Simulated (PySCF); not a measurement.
C4H3FP2.
Cartesian coordinates in Å at the LC-wPBE/def2-SV(P) level; atoms count from 1:
```xyz
10
C4H3FP2 angstrom
F      0.2585   -2.4705    0.0723
C      0.1204   -1.1431    0.0321
C      1.2866   -0.4034   -0.0967
P      1.4298    1.3057   -0.1738
C     -0.1916    1.8548   -0.0575
P     -1.6654    0.9926    0.1038
C     -1.1733   -0.6527    0.1237
H      2.2127   -0.9852   -0.1532
H     -0.3049    2.9464   -0.0895
H     -1.9605   -1.4079    0.2206
```

The calculation used LC-wPBE/def2-SV(P) geometry optimisation, gas phase in PySCF 2.14.0.

Take the most abundant isotopes and a rigid rotor. 

**Question.** What are A, B and C (GHz)?

**Answer.** Ia = 196.98, Ib = 272.97, Ic = 469.95 u·Å²; 505379 MHz·u·Å²/I gives 2566, 1851 and 1075 MHz, that is A = 2.5656, B = 1.8514, C = 1.0754 GHz.

**Question.** Classify the top.

**Answer.** An asymmetric top: κ = (2 × 1851 − 2566 − 1075)/(2566 − 1075) = 0.04.

**Question.** What does the inertial defect say?

**Answer.** Planar: Δ = Ic − Ia − Ib = 0.00 u·Å². For a rigid frame Δ = −2 Σ m c², so it vanishes when all atoms lie in the ab plane; here none is more than 0.01 Å from it.

The dipole components are |μa| = 0.06 D, |μb| = 0.00 D, |μc| = 0.00 D.

**Question.** Estimate the classical rotational partition function at 25 K, 50 K and 100 K.

**Answer.** Point group C2v, symmetry number σ = 2; q = (√π/σ)·√((kT/h)³/(ABC)), k/h = 20836.6 MHz/K: 4660 at 25 K, 13200 at 50 K, 37300 at 100 K.

LC-wPBE/def2-SV(P) frequencies: not computed here. These are rigid-rotor constants of the computed structure; measured ground-state constants (B0) also hold zero-point vibration.

Time: 2.1 min wall; peak memory 0.60 GiB. Hardware: Intel Xeon Platinum 8259CL at 2.50 GHz, one thread (shared host). That covers the optimisation of the geometry.
